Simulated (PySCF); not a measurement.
Isomers of C5H13N3Si, mass 143.088 u with the commonest isotopes. Method used: PBE0/pcSseg-1 in PySCF (dipole) on a GFN2-xTB geometry, gas phase. One conformer each, none proved a minimum here; rigid rotors.

Question: Order these by dipole moment, smallest first.
A. `[CH2:1]=[N:2][CH2:3][Si@:4]1([NH2:5])[CH2:6][CH2:7][N:8]1[CH3:9]` with C1–N2–C3–Si4 -107°, N2–C3–Si4–N5 -26°, C3–Si4–N5–H -6° and -166°
B. `[CH3:1][CH2:2][CH2:3][NH:4][CH2:5][Si@H:6]([NH2:7])[C:8]#[N:9]` with C1–C2–C3–N4 179°, C2–C3–N4–C5 69°, C3–N4–C5–Si6 169°, N4–C5–Si6–N7 -54°, C5–Si6–N7–H 178° and 34°
C. `[CH3:1][CH2:2][C@@H:3]([C:4]#[N:5])[Si@@H:6]([NH2:7])[NH:8][CH3:9]` with C1–C2–C3–C4 62°, C2–C3–Si6–N7 -67°, C3–Si6–N7–H -45° and 175°, C3–Si6–N8–C9 173°
D. `[CH3:1]/[N:2]=[CH:3]\[C@@H:4]1[CH2:5][CH2:6][Si:7]1([NH2:8])[NH2:9]` with N2–C3–C4–C5 -176°, C6–Si7–N8–H -62° and 79°, C6–Si7–N9–H 22° and -122°
E. `[CH3:1][C:2]#[C:3][CH2:4][NH:5][Si@H:6]([NH2:7])[NH:8][CH3:9]` with C3–C4–N5–Si6 74°, C4–N5–Si6–N7 -60°, N5–Si6–N7–H -82° and 50°, N5–Si6–N8–C9 -58°

Answer: A (0.56 D), E (1.69 D), D (3.97 D), C (4.42 D), B (4.93 D).

Question: Order these by rotational constant C, largest first.
A. `[CH3:1]/[N:2]=[CH:3]\[C@@H:4]1[CH2:5][CH2:6][Si:7]1([NH2:8])[NH2:9]` with N2–C3–C4–C5 -176°, C6–Si7–N8–H -62° and 79°, C6–Si7–N9–H 22° and -122°
B. `[CH3:1][CH2:2][CH2:3][NH:4][CH2:5][Si@H:6]([NH2:7])[C:8]#[N:9]` with C1–C2–C3–N4 179°, C2–C3–N4–C5 69°, C3–N4–C5–Si6 169°, N4–C5–Si6–N7 -54°, C5–Si6–N7–H 178° and 34°
C. `[CH3:1][CH2:2][C@@H:3]([C:4]#[N:5])[Si@@H:6]([NH2:7])[NH:8][CH3:9]` with C1–C2–C3–C4 62°, C2–C3–Si6–N7 -67°, C3–Si6–N7–H -45° and 175°, C3–Si6–N8–C9 173°
D. `[CH3:1][C:2]#[C:3][CH2:4][NH:5][Si@H:6]([NH2:7])[NH:8][CH3:9]` with C3–C4–N5–Si6 74°, C4–N5–Si6–N7 -60°, N5–Si6–N7–H -82° and 50°, N5–Si6–N8–C9 -58°
E. `[CH2:1]=[N:2][CH2:3][Si@:4]1([NH2:5])[CH2:6][CH2:7][N:8]1[CH3:9]` with C1–N2–C3–Si4 -107°, N2–C3–Si4–N5 -26°, C3–Si4–N5–H -6° and -166°

Answer: A (904.4 MHz), E (838.2 MHz), C (685.2 MHz), D (569.2 MHz), B (444.7 MHz).

Question: Order these by out-of-plane moment Σ m c² = (Ia + Ib − Ic)/2, largest first.
A. `[CH3:1][CH2:2][C@@H:3]([C:4]#[N:5])[Si@@H:6]([NH2:7])[NH:8][CH3:9]` with C1–C2–C3–C4 62°, C2–C3–Si6–N7 -67°, C3–Si6–N7–H -45° and 175°, C3–Si6–N8–C9 173°
B. `[CH3:1][CH2:2][CH2:3][NH:4][CH2:5][Si@H:6]([NH2:7])[C:8]#[N:9]` with C1–C2–C3–N4 179°, C2–C3–N4–C5 69°, C3–N4–C5–Si6 169°, N4–C5–Si6–N7 -54°, C5–Si6–N7–H 178° and 34°
C. `[CH2:1]=[N:2][CH2:3][Si@:4]1([NH2:5])[CH2:6][CH2:7][N:8]1[CH3:9]` with C1–N2–C3–Si4 -107°, N2–C3–Si4–N5 -26°, C3–Si4–N5–H -6° and -166°
D. `[CH3:1][C:2]#[C:3][CH2:4][NH:5][Si@H:6]([NH2:7])[NH:8][CH3:9]` with C3–C4–N5–Si6 74°, C4–N5–Si6–N7 -60°, N5–Si6–N7–H -82° and 50°, N5–Si6–N8–C9 -58°
E. `[CH3:1]/[N:2]=[CH:3]\[C@@H:4]1[CH2:5][CH2:6][Si:7]1([NH2:8])[NH2:9]` with N2–C3–C4–C5 -176°, C6–Si7–N8–H -62° and 79°, C6–Si7–N9–H 22° and -122°

Answer: E (80.79 u·Å²), C (79.85 u·Å²), A (50.23 u·Å²), D (44.73 u·Å²), B (29.07 u·Å²).

```
                   SMILES  point group  Ia (u·Å²)  Ib (u·Å²)  Ic (u·Å²)      κ  μa (D)  μb (D)  μc (D)
        CCCNC[Si@H](N)C#N           C1     168.53    1026.00    1136.40  -0.96    3.85    2.75    1.39
       C=NC[Si@]1(N)CCN1C           C1     239.38     523.23     602.91  -0.80    0.17    0.52    0.12
CC[C@@H](C#N)[Si@@H](N)NC           C1     246.42     591.60     737.57  -0.75    3.40    2.60    1.11
        CC#CCN[Si@H](N)NC           C1     194.43     782.89     887.86  -0.92    0.93    0.49    1.32
 C/N=C\[C@@H]1CC[Si]1(N)N           C1     283.05     437.32     558.79  -0.43    3.81    1.07    0.27
```

Time and hardware: 5 timed runs behind this (PBE0/pcSseg-1 NMR shielding; inputs of 22 atoms) needed 68 s to 3.1 min of wall time each (median 89 s), on one thread of various Arm Neoverse and Intel Xeon processors. The hosts were shared with other jobs, which can slow a run.
